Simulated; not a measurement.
Minus the highest occupied eigenvalue as an estimate of the ionisation energy, Es60+ to Es79+. The LB94 potential has the -1/r tail that LDA and GGA lack but no energy functional. Calculated with a radial shooting solver on a logarithmic mesh with Libxc functionals: scalar-relativistic Kohn-Sham, LB94 model potential, spin-polarised, spherical densities, finite nucleus; open shells are filled with parallel spins first (spin-orbit coupling, left out, can overturn this in heavy ions); Fermi nuclear charge, rms radius 5.85 fm (estimated from 0.836 A^(1/3) + 0.57 fm).

species	configuration	HOMO	-e(HOMO) (eV)	<r> (bohr)	IE, NIST (eV)	kind
Es60+	[Kr] 4d3	4d up	3907.9	0.276	3947	theory
Es61+	[Kr] 4d2	4d up	3991.9	0.275	4038	theory
Es62+	[Kr] 4d1	4d up	4076.5	0.273	4120	theory
Es63+	[Kr]	4p	4581.1	0.275	4456	theory
Es64+	[Ar] 3d10 4s2 4p5	4p down	4666.0	0.274	4537	theory
Es65+	[Ar] 3d10 4s2 4p4	4p down	4751.5	0.273	4620	theory
Es66+	[Ar] 3d10 4s2 4p3	4p up	4844.5	0.272	4700	theory
Es67+	[Ar] 3d10 4s2 4p2	4p up	4930.7	0.271	5260	theory
Es68+	[Ar] 3d10 4s2 4p1	4p up	5017.6	0.269	5350	theory
Es69+	[Ar] 3d10 4s2	4s	5646.7	0.255	5600	theory
Es70+	[Ar] 3d10 4s1	4s up	5741.4	0.254	5690	theory
Es71+	[Ar] 3d10	3d	9050.0	0.122	8960	theory
Es72+	[Ar] 3d9	3d down	9237.3	0.121	9140	theory
Es73+	[Ar] 3d8	3d down	9425.8	0.121	9330	theory
Es74+	[Ar] 3d7	3d down	9615.2	0.120	9530	theory
Es75+	[Ar] 3d6	3d down	9805.5	0.119	9720	theory
Es76+	[Ar] 3d5	3d up	10036.6	0.119	9910	theory
Es77+	[Ar] 3d4	3d up	10232.2	0.118	10400	theory
Es78+	[Ar] 3d3	3d up	10428.8	0.117	10590	theory
Es79+	[Ar] 3d2	3d up	10626.4	0.117	10810	theory

Reference values: NIST Atomic Spectra Database (exp. = measured, semi-emp. = semi-empirical, theory = theoretical value adopted there). Open shells are spherical and high-spin; term and fine-structure splittings are not resolved. Spin-orbit splitting is averaged out at the scalar-relativistic level.

Run times: 20 timed runs behind this needed 0.17 to 0.25 s of wall time each (median 0.2 s), on one thread (processor not recorded).
